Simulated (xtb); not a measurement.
C₂H₉InN (SMILES [CH3][In+]([CH3])<-[NH3]), charge +1, singlet, at a GFN2-xTB geometry (such geometries of metal compounds can be far from the true shape).

The xtb input:
```
$ xtb mol.xyz --gfn 0 --chrg 1 --alpb dmf --json

# file mol.xyz
13

In     0.01029216     0.25808808     0.06989038
C      1.73797640     0.84692082    -1.26039157
H      2.61736320     0.31016744    -0.90906612
H      1.88244548     1.92293075    -1.18576466
H      1.47689291     0.55587623    -2.27634374
C     -1.69717134     0.22996896     1.54824413
H     -2.56637048    -0.17166069     1.03031352
H     -1.87885657     1.24785044     1.88771495
H     -1.40043788    -0.41034404     2.37695452
N     -0.08325956    -2.14434856    -0.57701847
H     -0.74633417    -2.31444460    -1.33208764
H     -0.36877472    -2.74357612     0.19645205
H      0.81774317    -2.49401433    -0.90078781
```

Task: What does this run give for the partial charges in atom order, total energy, HOMO-LUMO gap?

Result: 
The partial charges in atom order is In1 0.50, C2 -0.72, H3 0.31, H4 0.30, H5 0.31, C6 -0.72, H7 0.31, H8 0.30, H9 0.31, N10 -1.56, H11 0.56, H12 0.55, H13 0.55, the total energy is -11.800472 Ha and the HOMO-LUMO gap comes out as 2.33 eV.
